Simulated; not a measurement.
Consider the substitution at a C–C bond: `CC[CH](C)[AlH2]` + `C[N](C)[Hf]([OH])([Cl])[N](C)C` → `CC[O][Hf]([Cl])([N](C)C)[N](C)C` + `C[CH2][AlH2]`.

Program: an electronic-structure code. Geometries: PBE0-D4/def2-TZVP. ΔE: electronic, gas phase. CCSD(T)/CBS is the MP2 limit (def2-TZVPP, def2-QZVPP) plus CCSD(T) − MP2 in def2-TZVPP, frozen cores. Elements past krypton have def2 core potentials. For Hf outer-core shells are correlated without core-valence functions, which leaves a few kJ/mol of doubt a bond. One conformer a species, not always the lowest.

`CC[CH](C)[AlH2]`:

Cartesian coordinates in Å:
```
C 0.632 1.865 -0.099
C -0.147 0.798 0.654
C -0.513 -0.392 -0.234
C -1.251 -1.473 0.552
Al 1.156 -1.029 -1.070
H 0.073 2.227 -0.967
H 0.872 2.726 0.529
H 1.597 1.480 -0.466
H -1.053 1.244 1.087
H 0.450 0.449 1.505
H -1.174 -0.028 -1.032
H -1.587 -2.296 -0.085
H -0.620 -1.903 1.337
H -2.142 -1.069 1.049
H 2.381 -1.387 -0.115
H 1.324 -1.212 -2.644
```

`C[N](C)[Hf]([OH])([Cl])[N](C)C`:

```xyz
22

C     0.343   -2.846    0.513
N     0.531   -1.423    0.356
C     1.851   -0.991    0.731
Hf   -1.079   -0.406   -0.336
O    -2.572   -0.536    0.883
Cl   -1.589   -1.278   -2.510
N    -0.514    1.527   -0.449
C    -1.000    2.696    0.238
C     0.518    1.824   -1.417
H    -0.668   -3.150    0.210
H     0.479   -3.166    1.556
H     1.043   -3.421   -0.110
H     2.625   -1.483    0.124
H     2.069   -1.223    1.784
H     1.955    0.088    0.601
H    -3.014   -0.964    1.611
H    -0.196    3.195    0.798
H    -1.786    2.425    0.946
H    -1.415    3.432   -0.464
H     1.404    2.269   -0.942
H     0.164    2.519   -2.190
H     0.849    0.913   -1.933
```

`CC[O][Hf]([Cl])([N](C)C)[N](C)C`:

Z-matrix (Å, degrees):
```
Hf
Cl 1 2.400
N 1 2.019 2 111.7
C 1 2.941 2 94.2 3 20.4
N 1 2.030 2 108.0 3 116.2
C 1 3.171 2 117.8 3 97.4
O 1 1.919 2 112.3 3 -121.4
C 1 3.164 2 122.2 3 -19.0
C 1 2.963 2 93.4 3 138.2
H 4 1.098 1 72.7 2 48.0
H 4 1.100 1 125.9 2 146.9
H 4 1.099 1 124.3 2 -50.9
H 6 1.100 1 123.8 2 -8.1
H 6 1.092 1 82.0 2 -114.4
H 6 1.100 1 122.6 2 139.7
C 7 1.395 1 161.0 2 -107.2
H 8 1.092 1 82.1 2 -119.0
H 8 1.099 1 122.1 2 -12.8
H 8 1.100 1 123.9 2 134.7
H 9 1.098 1 73.2 2 52.3
H 9 1.100 1 124.3 2 152.0
H 9 1.099 1 125.8 2 -46.2
C 16 1.513 7 112.0 1 -2.7
H 16 1.097 7 108.9 1 119.4
H 16 1.097 7 108.7 1 -124.4
H 23 1.093 16 110.5 7 -178.5
H 23 1.093 16 110.6 7 -58.4
H 23 1.093 16 110.8 7 61.7
```

`C[CH2][AlH2]`:

Z-matrix (Å, degrees):
```
C
C 1 1.528
H 1 1.093 2 111.7
H 1 1.094 2 112.2 3 120.4
H 1 1.093 2 111.7 3 -119.2
Al 2 1.958 1 116.9 3 59.6
H 2 1.099 1 110.4 3 -177.4
H 2 1.099 1 110.4 3 -63.2
H 6 1.592 2 121.0 1 -0.5
H 6 1.592 2 119.8 1 179.5
```

```json
{"species": "`CC[CH](C)[AlH2]`", "MP2/def2-QZVPP energy (Eh)": "-400.69739"}
{"species": "`C[N](C)[Hf]([OH])([Cl])[N](C)C`", "MP2/def2-QZVPP energy (Eh)": "-852.22750"}
{"species": "`CC[O][Hf]([Cl])([N](C)C)[N](C)C`", "MP2/def2-QZVPP energy (Eh)": "-930.68420"}
{"species": "`C[CH2][AlH2]`", "MP2/def2-QZVPP energy (Eh)": "-322.22951"}
```

Question: Work out ΔE.

Answer: ΔE = (-930.68420) + (-322.22951) − (-400.69739) − (-852.22750) = 0.01118 Eh = +7.0 kcal/mol. CCSD(T)/CBS gives +6.1 kcal/mol.

Largest T1 diagnostic among the species: 0.014.

In def2-TZVPP, CCSD(T) changes the Hartree–Fock value by +2.8 kcal/mol (the triples alone add +0.1 kcal/mol) and MP2 changes it by +4.2 kcal/mol.

Wall times of runs on species here (10 to 28 atoms): PBE0-D4/def2-TZVPP single point (4 runs), 1.5 to 7 s each on 2 to 11 threads, plus one NVIDIA H100 GPU for 2 of the runs; MP2/def2-QZVPP single point (4 runs), 7 to 50 s each on 2 to 11 threads, plus one NVIDIA H100 GPU for 2 of the runs; PBE0-D4/def2-TZVP vibrational analysis, 58 s on 2 threads; PBE0-D4/def2-TZVP relaxation (4 runs), 44 s to 2.3 min each on 2 to 11 threads, plus one NVIDIA H100 GPU for 2 of the runs; CCSD(T)/def2-TZVPP single point (4 runs), 18 s to 11 min each on 2 to 11 threads, plus one NVIDIA H100 GPU for 2 of the runs. They ran on AMD EPYC 7R13 or Intel Xeon Platinum 8488C (where recorded). Some hosts and some GPUs were shared, and the program was a development build.
